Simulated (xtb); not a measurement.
Someone meant to run GFN2-xTB (xtb) on C3H3 (SMILES [CH]1C=C1), doublet, geometry from GFN2-xTB, atoms displaced at random by about 0.06 Å a coordinate.

Input for xtb:
```
$ xtb mol.xyz --gfn 2 --chrg 0 --uhf 1 --ohess --iterations 3 --json

# file mol.xyz
6

C      0.11025215     0.01317234     0.74683568
C      0.09258787    -0.72629504    -0.35446501
C      0.00067636     0.68512535    -0.35409319
H     -0.72100226     0.09737180     1.64062982
H      0.13541180    -1.59221338    -1.01938769
H     -0.02271779     1.69559152    -0.92644712
```

The log (banner, timings and long lists left out):

```
          :  -> wf. convergence          0.1000000E-03 e    :
          :  Broyden damping             0.4000000          :
          :  net charge                          0          :
          :  unpaired electrons                  1          :
          ...................................................

 iter      E             dE          RMSdq      gap      omega  full diag
   1     -7.8381966 -0.783820E+01  0.600E+00    0.36       0.0  T
   2     -7.7694363  0.687603E-01  0.551E+00    0.43       1.0  T
   3     -7.8209487 -0.515124E-01  0.418E+00    0.65       1.0  T

   *** convergence criteria cannot be satisfied within 3 iterations ***

         #    Occupation            Energy/Eh            Energy/eV
      -------------------------------------------------------------
         1        2.0000           -0.6631285             -18.0446
         2        2.0000           -0.5647076             -15.3665
         3        2.0000           -0.5497155             -14.9585
         4        2.0000           -0.5070889             -13.7986
         5        2.0000           -0.4786935             -13.0259
         6        2.0000           -0.4548674             -12.3776
         7        2.0000           -0.4106423             -11.1741
         8        1.0000           -0.2597317              -7.0677 (HOMO)
ERROR STOP

Error termination. Backtrace:
         9        0.0000           -0.2359345              -6.4201 (LUMO)
        10                          0.0015764               0.0429
        11                          0.0297357               0.8091
        12                          0.0892839               2.4295
        13                          0.1353389               3.6828
       ...                                ...                  ...
        15                          0.8252592              22.4564
      -------------------------------------------------------------
                  HL-Gap            0.0237971 Eh            0.6476 eV
             Fermi-level           -0.2915101 Eh           -7.9324 eV

########################################################################
[ERROR] Program stopped due to fatal error
-3- Single point calculation terminated
-2- xtb_calculator_singlepoint: Electronic structure method terminated
-1- scf: Self consistent charge iterator did not converge
########################################################################

abnormal termination of xtb
```

Question: What went wrong, and how is it mended?

Answer: --iterations 3 is too few SCF cycles. The run doesn't converge: `-1- scf: Self consistent charge iterator did not converge`. Mend: leave the default.
```diff
-$ xtb mol.xyz --gfn 2 --chrg 0 --uhf 1 --ohess --iterations 3 --json
+$ xtb mol.xyz --gfn 2 --chrg 0 --uhf 1 --ohess --json
```
The mended run converges and, as --ohess asks, optimises the geometry; the total energy at the optimised geometry is -7.75026 Eh.
